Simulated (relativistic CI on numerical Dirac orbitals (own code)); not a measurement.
**Energy levels of Mt⁶⁵⁺**

Calculated at this level of theory: Dirac-Coulomb-Breit CI, separate exchange-only KLI orbitals for each configuration, a model potential for QED, unscaled Slater integrals (own radial code, finite nucleus).

Configuration list (outside the closed core [Ar] 3d10): 4s²4p⁶4d⁸, 4s²4p⁶4d⁷4f, 4s²4p⁵4d⁹, 4s²4p⁵4d⁸4f, 4s4p⁶4d⁹, 4s4p⁶4d⁸4f, 4s²4p⁶4d⁷5s, 4s²4p⁶4d⁶4f5s, 4s²4p⁶4d⁷5p, 4s²4p⁵4d⁸5s, 4s²4p⁶4d⁷5f, 4s²4p⁶4d⁶5s5p, 4p⁶4d⁹4f, 4s²4p⁶4d⁷6p, 4s4p⁶4d⁸5p, 4p⁶4d⁹5p, 4p⁶4d¹⁰, 4p⁵4d¹⁰4f, 4p⁶4d⁹5s, 4p⁵4d¹⁰5s, 4p⁵4d⁹4f5s. Double excitations out of closed p, d and f shells are left out; levels of such configurations are missing from the list, as are those of other unlisted configurations, and high levels can miss mixing partners.

The lowest level is 4s²4p⁶4d⁸ ³F4, with 83 % of that term; Hund's rules for 4s²4p⁶4d⁸ give ³F with J = 4, in agreement.

```csv
No.,Configuration,Term,J,E (eV),%,Next component (%),Landé g,Lifetime (s)
1,4s²4p⁶4d⁸,³F,4,0.000,83,17 ¹G,1.196,
2,4s²4p⁶4d⁸,¹D,2,6.400,48,44 ³P,1.182,2.27e+01
3,4s²4p⁶4d⁸,¹S,0,22.163,55,44 ³P,,5.97e-02
4,4s²4p⁶4d⁸,³F,3,131.114,100,,1.071,3.70e-08
5,4s²4p⁶4d⁸,³P,2,138.009,51,28 ³F,1.150,6.45e-08
6,4s²4p⁶4d⁸,³P,1,141.208,100,,1.490,5.15e-08
7,4s²4p⁶4d⁸,¹G,4,141.227,83,17 ³F,1.031,1.43e-07
8,4s²4p⁶4d⁸,³F,2,267.587,64,30 ¹D,0.799,2.48e-08
9,4s²4p⁶4d⁸,³P,0,285.123,55,44 ¹S,,2.17e-08
10,4s²4p⁶4d⁷4f,³G°,4,360.000,29,15 ⁵F°,1.113,1.46e-10
11,4s²4p⁶4d⁷4f,⁵G°,5,363.040,24,23 ³H°,1.136,2.06e-10
12,4s²4p⁶4d⁷4f,³F°,3,364.515,23,18 ⁵D°,1.226,3.91e-11
13,4s²4p⁶4d⁷4f,³P°,2,364.840,26,23 ⁵P°,1.511,2.67e-10
14,4s²4p⁶4d⁷4f,³H°,6,366.546,26,22 ³I°,1.100,4.84e-04
15,4s²4p⁶4d⁷4f,³F°,2,366.594,45,24 ³D°,0.903,6.72e-11
16,4s²4p⁶4d⁷4f,³I°,7,367.021,34,21 ³K°,1.074,3.19e-02
17,4s²4p⁶4d⁷4f,³D°,1,369.557,62,12 ⁵D°,0.709,5.59e-11
18,4s²4p⁶4d⁷4f,³G°,4,371.313,30,22 ¹G°,1.033,1.43e-09
19,4s²4p⁶4d⁷4f,³G°,3,373.852,32,29 ³F°,0.989,5.38e-10
20,4s²4p⁶4d⁷4f,³P°,0,377.408,64,29 ⁵D°,,1.11e-08
21,4s²4p⁶4d⁷4f,³F°,3,382.358,33,19 ³G°,1.037,1.42e-08
22,4s²4p⁶4d⁷4f,³H°,5,383.051,27,22 ¹H°,1.037,4.63e-09
23,4s²4p⁶4d⁷4f,³P°,1,384.996,32,31 ³D°,0.995,1.57e-10
24,4s²4p⁶4d⁷4f,³G°,4,386.434,28,22 ³H°,1.025,1.73e-07
25,4s²4p⁶4d⁷4f,³D°,2,386.544,30,25 ³F°,0.997,1.61e-09
26,4s²4p⁶4d⁷4f,³H°,6,403.331,46,29 ⁵G°,1.169,1.23e-06
27,4s²4p⁶4d⁷4f,⁵I°,8,404.725,51,41 ³K°,1.169,2.90e-06
28,4s²4p⁶4d⁷4f,³D°,2,407.635,33,24 ¹D°,1.163,1.05e-09
29,4s²4p⁶4d⁷4f,³I°,7,407.829,44,40 ⁵H°,1.169,2.20e-06
30,4s²4p⁶4d⁷4f,³D°,3,410.452,31,20 ³F°,1.189,9.20e-12
31,4s²4p⁶4d⁷4f,³G°,5,413.206,51,16 ³H°,1.159,1.36e-08
32,4s²4p⁶4d⁷4f,³F°,4,416.480,42,19 ¹G°,1.152,1.11e-10
33,4s²4p⁶4d⁷4f,³H°,6,422.055,52,25 ⁵G°,1.165,2.35e-06
34,4s²4p⁶4d⁷4f,³D°,2,422.718,25,19 ¹D°,1.134,3.75e-12
35,4s²4p⁶4d⁷4f,³F°,4,423.594,41,16 ¹G°,1.161,5.04e-12
36,4s²4p⁶4d⁷4f,³F°,4,428.541,29,20 ⁵D°,1.173,1.83e-12
37,4s²4p⁶4d⁷4f,³P°,2,428.589,28,23 ¹D°,1.153,1.32e-10
38,4s²4p⁶4d⁷4f,³P°,1,430.646,33,23 ³D°,1.286,1.95e-12
39,4s²4p⁶4d⁷4f,³G°,5,432.269,42,22 ⁵F°,1.156,5.55e-11
40,4s²4p⁶4d⁷4f,³D°,3,433.744,38,20 ³F°,1.160,2.50e-11
41,4s²4p⁶4d⁷4f,³G°,5,434.732,30,18 ³H°,1.130,7.08e-13
42,4s²4p⁶4d⁷4f,³F°,3,440.581,24,20 ³G°,1.082,7.11e-13
43,4s²4p⁶4d⁷4f,³D°,1,449.861,33,27 ³P°,0.998,8.33e-13
44,4s²4p⁵4d⁹,³F°,4,459.483,80,7 4s²4p⁶4d⁷4f ³F°,1.227,1.74e-12
45,4s²4p⁵4d⁹,¹D°,2,464.109,33,26 ³P°,1.169,1.07e-12
```

Energies count from the lowest computed level; ° marks odd parity; lifetimes are radiative, by E1, M1, E2, M2, E3 decay to levels of this space only.

The mean weight of the leading LS term, summed over parents, in these 45 levels is 44 %, and that of the leading jj configuration (from the same eigenvectors) 95 %, so jj coupling describes them better and the LS labels are nominal.

At this charge energies of transitions that change n are usually good to better than 1 %, and those within a shell (Δn = 0) to a few per cent.

LS names give the leading component of a level, which can be under half, so a name can repeat, a term be missing and a line seem to break the LS rules.

The run behind this took 7.7 s (wall time) on one thread of Intel Xeon Platinum 8175M (Skylake/Cascade Lake). The host was shared with other jobs, which can slow a run.
